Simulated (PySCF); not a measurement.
## Spin states and ions at one geometry of At(CH3)2(OH)

PySCF 2.14.0, RKS r2SCAN, At def2-SVP with ECP60, C def2-SVP, H def2-SVP, O def2-SVP; non-relativistic Hamiltonian with scalar-relativistic core potentials where named; density fitting; no spin-orbit coupling; singlets restricted, open shells unrestricted. The geometry is relaxed for charge 0, singlet, vacuum:

```xyz
11

At   -0.2712   -0.4698   -0.5946
C     1.9967    0.2588   -0.7225
H     2.0925    0.8776   -1.6233
H     2.2200    0.8113    0.1975
H     2.5914   -0.6603   -0.7992
C    -0.7745    1.8585   -0.7225
H    -0.2865    2.2509   -1.6233
H    -1.8678    1.9138   -0.7992
H    -0.4077    2.3282    0.1975
O    -1.4138   -2.4491   -0.4945
H    -1.5520   -2.6885    0.4358
```

Energies count from the relaxed state; an electron taken off or put on is at rest in vacuum. Charges and spins are Mulliken's.

Task: Order these states by energy, lowest first.
A. charge +1, doublet, vacuum
B. charge 0, singlet, vacuum
C. charge -1, doublet, vacuum
D. charge 0, triplet, vacuum

Result: C (-0.03 eV), B (0.00 eV), D (1.99 eV), A (7.75 eV).

Task: How do charge and spin on the first atom follow?

Result: 
```csv
state,spin squared,charge on At1 (e),spin on At1 (e),dipole about the centre of mass (D)
"charge 0, singlet, vacuum",0.00,0.56,0.00,3.65
"charge 0, triplet, vacuum",2.03,0.27,0.44,1.85
"charge +1, doublet, vacuum",0.77,0.65,-0.08,3.50
"charge -1, doublet, vacuum",0.76,0.21,0.42,1.67
```

With an electron taken off (doublet) the charges change, summed by element, by At +0.09 e, C +0.15 e, H +0.47 e, O +0.29 e. The vertical ionisation energy is 7.75 eV, against −ε(HOMO) = 5.03 eV of the relaxed state. The level lies 2.7 eV too high, as is usual for semilocal functionals and global hybrids, which keep a self-interaction error.

With an electron put on (doublet) the charges change, summed by element, by At -0.35 e, C +0.02 e, H -0.59 e, O -0.08 e. The vertical electron affinity is 0.03 eV, against −ε(LUMO) = 2.59 eV of the relaxed state. The basis has no diffuse functions, which an added electron needs. The added electron's level lies above zero.

Open shells may have lower solutions than those found.

No frequency check is given that shows the relaxed geometry to be a minimum.

Time and hardware: 5 timed runs behind this (inputs of 11 atoms) took 7.7 s to 2.9 min of wall time each (median 9.6 s), on 2 threads of Arm Neoverse V2. The hosts were shared with other jobs.
